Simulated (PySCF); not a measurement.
Isomers of C3H7BrOSi, mass 165.945 u with the commonest isotopes. Level of theory: PBE0-D3(BJ)/def2-SVP geometry optimisation, gas phase (PySCF 2.14.0). One conformer each, none proved a minimum here; rigid rotors.

Question: Order these by rotational constant A, largest first.
A. `[CH2:1]=[C:2]([Br:3])[CH2:4][SiH2:5][OH:6]` with C1–C2–C4–Si5 109°, C2–C4–Si5–O6 71°, C4–Si5–O6–H -46°
B. `[Br:1][SiH2:2][O:3][CH:4]1[CH2:5][CH2:6]1` with Br1–Si2–O3–C4 -174°, Si2–O3–C4–C5 148°
C. `[Br:1][Si@H:2]1[CH2:3][CH2:4][CH2:5][O:6]1` with Br1–Si2–C3–C4 131°, Si2–C3–C4–C5 -32°, C3–C4–C5–O6 43°, C4–C5–O6–Si2 -32°

Answer: B (6781 MHz), C (4579 MHz), A (2650 MHz).

Question: Order these by out-of-plane moment Σ m c² = (Ia + Ib − Ic)/2, smallest first.
A. `[Br:1][SiH2:2][O:3][CH:4]1[CH2:5][CH2:6]1` with Br1–Si2–O3–C4 -174°, Si2–O3–C4–C5 148°
B. `[Br:1][Si@H:2]1[CH2:3][CH2:4][CH2:5][O:6]1` with Br1–Si2–C3–C4 131°, Si2–C3–C4–C5 -32°, C3–C4–C5–O6 43°, C4–C5–O6–Si2 -32°
C. `[CH2:1]=[C:2]([Br:3])[CH2:4][SiH2:5][OH:6]` with C1–C2–C4–Si5 109°, C2–C4–Si5–O6 71°, C4–Si5–O6–H -46°

Answer: C (19.70 u·Å²), A (23.02 u·Å²), B (36.77 u·Å²).

Question: Order these by rotational constant B, largest first.
A. `[Br:1][Si@H:2]1[CH2:3][CH2:4][CH2:5][O:6]1` with Br1–Si2–C3–C4 131°, Si2–C3–C4–C5 -32°, C3–C4–C5–O6 43°, C4–C5–O6–Si2 -32°
B. `[CH2:1]=[C:2]([Br:3])[CH2:4][SiH2:5][OH:6]` with C1–C2–C4–Si5 109°, C2–C4–Si5–O6 71°, C4–Si5–O6–H -46°
C. `[Br:1][SiH2:2][O:3][CH:4]1[CH2:5][CH2:6]1` with Br1–Si2–O3–C4 -174°, Si2–O3–C4–C5 148°

Answer: B (1244 MHz), A (1005 MHz), C (678.8 MHz).

| SMILES | point group | Ia (u·Å²) | Ib (u·Å²) | Ic (u·Å²) | κ | μa (D) | μb (D) | μc (D) |
| --- | --- | --- | --- | --- | --- | --- | --- | --- |
| Br[SiH2]OC1CC1 | C1 | 74.53 | 744.50 | 772.98 | -0.99 | 2.02 | 1.24 | 0.06 |
| Br[Si@H]1CCCO1 | C1 | 110.38 | 502.99 | 539.82 | -0.96 | 2.26 | 1.54 | 0.31 |
| C=C(Br)C[SiH2]O | C1 | 190.70 | 406.36 | 557.65 | -0.61 | 0.76 | 1.76 | 0.16 |

Time and hardware: 3 timed runs behind this (PBE0-D3(BJ)/def2-SVP geometry optimisation; inputs of 13 atoms) took 75 to 90 s of wall time each, on one thread of Arm Neoverse V1 or Arm Neoverse V2 (where recorded). Some hosts were shared with other jobs, which can slow a run.
